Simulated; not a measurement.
The same redistribution along the group B, Al, Ga.

Isolated molecules relaxed with PBE0-D4/def2-TZVP; ΔE leaves out vibrations. CBS: MP2 limit from def2 TZ/QZ plus the TZ coupled-cluster correction, frozen cores. This one scheme is used for every species. DFT in def2-TZVPP. B3LYP here is the variant with VWN-RPA as its local correlation; programs differ in this. For Ga, Mg outer-core shells are correlated without core-valence functions, which leaves a few kJ/mol of doubt a bond. Scalar relativity is left out up to krypton. One conformer a species, not always the lowest.

```csv
reaction,CCSD(T)/CBS(def2) (eV)
`COB(O)S` + `[MgH][Cl]` → `COB(O)Cl` + `[MgH][SH]`,?
`C[O][Al]([OH])[SH]` + `[MgH][Cl]` → `C[O][Al]([OH])[Cl]` + `[MgH][SH]`,0.18
`C[O][Ga]([OH])[SH]` + `[MgH][Cl]` → `C[O][Ga]([OH])[Cl]` + `[MgH][SH]`,0.49
```

(1) Fill in the missing values. (Best estimate.)

Largest T1 diagnostic: 0.014, for `C[O][Ga]([OH])[SH]`.

Answers

(1) The program gave: `COB(O)S` + `[MgH][Cl]` → `COB(O)Cl` + `[MgH][SH]`: +0.50 eV.

Wall-clock times of runs on species here: PBE0-D4/def2-TZVP vibrational analysis (4 runs), 3.8 s to 2.3 min each. They ran on 2 to 4 threads of Arm Neoverse V1 or Intel Xeon at 2.6 GHz (where recorded). Some shared hosts; development build.
